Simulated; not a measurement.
Start from `B1[NH][AlH][SiH2]1` and change one atom or group to get `C[N]1B[SiH2][AlH]1`.

PBE0-D4/def2-TZVP geometries, multiplicity 1.

| property | `B1[NH][AlH][SiH2]1` |
| --- | --- |
| HOMO–LUMO gap (B3LYP/def2-TZVPP) / eV | 4.76 |
| HOMO–LUMO gap (PBE/def2-TZVPP) / eV | 3.34 |
| zero-point energy (PBE0-D4/def2-TZVP) / kJ/mol | 138.8 |
| HOMO energy (B3LYP/def2-TZVPP) / eV | -6.36 |
| size of the dipole moment (B3LYP/def2-TZVPP) / D | 1.58 |
| LUMO energy (ωB97M-V/def2-TZVPP) / eV | 0.22 |

Task: What does the change do to each property? (Best estimate.)

Result: the program gave:
```tsv
property	`C[N]1B[SiH2][AlH]1`	shift
HOMO–LUMO gap (B3LYP/def2-TZVPP) / eV	4.64	-0.12
HOMO–LUMO gap (PBE/def2-TZVPP) / eV	3.23	-0.11
zero-point energy (PBE0-D4/def2-TZVP) / kJ/mol	211.4	72.6
HOMO energy (B3LYP/def2-TZVPP) / eV	-6.28	0.08
size of the dipole moment (B3LYP/def2-TZVPP) / D	1.77	0.19
LUMO energy (ωB97M-V/def2-TZVPP) / eV	0.17	-0.05
```

The zero-point energy changes by 72.6 kJ/mol with +9 modes. Dipoles are sizes alone; their direction can turn.

B3LYP here is the variant with VWN-RPA as its local correlation; programs differ in this.

Positive LUMOs are unbound, so they and the gaps depend on the basis.

Wall times of runs on species here (9 to 12 atoms): PBE0-D4/def2-TZVPP single point (2 runs), 1.9 to 3.6 s each; PBE0-D4/def2-TZVP vibrational analysis (2 runs), 75 s to 3 min each. They ran on 2 to 4 threads of Arm Neoverse V1 or Intel Xeon 6975P-C. The hosts were shared, and the program was a development build.
